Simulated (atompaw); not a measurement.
Plane-wave convergence, PAW (atompaw) potential for Fr

atompaw 4.2.0.5 input, output lines left out:

```
Fr 87
LDA-PW scalarrelativistic loggrid 2001 logderivrange -3 5 201
7 7 6 4 0 0
7 0 1
7 1 0
6 2 0
0 0 0
c
c
c
c
c
c
v
c
c
c
c
v
v
c
c
c
v
c
2
3.00 2.50 2.30 1.65
y
0.35
n
n
y
3.15
n
custom polynom2 7 10 vanderbiltortho sinc
3 0 vpsmatchnc
3.00
3.00
2.55
3.00
3.00
3.00
```

The pseudo-atom Hamiltonian at the reference potential is diagonalised in spherical Bessel functions j_l(qr) that vanish at 20 bohr, with q² up to the cutoff. All-electron valence levels (Ry): 7s -0.1715, 6p -0.9069, 7p -0.0478, 6d -0.0229.

How do the lowest levels (Ry) of each channel move with the cutoff, and are there ghosts?

```json
{"cutoff (Ry)": "8", "s #1": "-2.4806", "s #2": "-0.1713", "s #3": "0.0110", "p #1": "-0.8781", "p #2": "-0.0464", "p #3": "0.0651", "p #4": "0.2166", "d #1": "-0.0211", "f #1": "0.0807", "Σ f·Δε (mRy)": "173.4"}
{"cutoff (Ry)": "15", "s #1": "-3.5192", "s #2": "-0.9037", "s #3": "-0.1714", "p #1": "-0.9048", "p #2": "-0.0470", "p #3": "0.0647", "p #4": "0.2156", "d #1": "-0.0222", "f #1": "0.0806", "Σ f·Δε (mRy)": "13.2"}
{"cutoff (Ry)": "25", "s #1": "-6.2244", "s #2": "-2.0072", "s #3": "-0.1715", "p #1": "-0.9064", "p #2": "-0.4462", "p #3": "-0.0471", "p #4": "0.0647", "d #1": "-0.0223", "f #1": "0.0806", "Σ f·Δε (mRy)": "3.3"}
{"cutoff (Ry)": "35", "s #1": "-7.9225", "s #2": "-2.1788", "s #3": "-0.1715", "p #1": "-1.7344", "p #2": "-0.9064", "p #3": "-0.0471", "p #4": "0.0645", "d #1": "-0.0224", "f #1": "0.0806", "Σ f·Δε (mRy)": "3.1"}
{"cutoff (Ry)": "50", "s #1": "-8.7881", "s #2": "-2.2489", "s #3": "-0.1715", "p #1": "-2.6196", "p #2": "-0.9067", "p #3": "-0.0472", "p #4": "0.0645", "d #1": "-0.0224", "f #1": "0.0805", "Σ f·Δε (mRy)": "1.0"}
{"cutoff (Ry)": "70", "s #1": "-8.9616", "s #2": "-2.2648", "s #3": "-0.1715", "p #1": "-2.8665", "p #2": "-0.9069", "p #3": "-0.0472", "p #4": "0.0645", "d #1": "-0.0224", "f #1": "0.0805", "Σ f·Δε (mRy)": "0.4"}
{"cutoff (Ry)": "400", "s #1": "-8.9862", "s #2": "-2.2676", "s #3": "-0.1715", "p #1": "-2.9107", "p #2": "-0.9069", "p #3": "-0.0472", "p #4": "0.0645", "d #1": "-0.0224", "f #1": "0.0805", "Σ f·Δε (mRy)": "0.0"}
```

Result: ghost states, extra bound levels that the all-electron valence spectrum of the same l lacks: s at -122.3 eV, p at -39.6 eV, s at -30.9 eV (a true bound ghost makes a file unfit for plane-wave use); 10 mRy is reached at 35 Ry and 1 mRy at 55 Ry.

Timing: the atompaw run behind this took 66 s of wall time on one thread (processor not recorded).
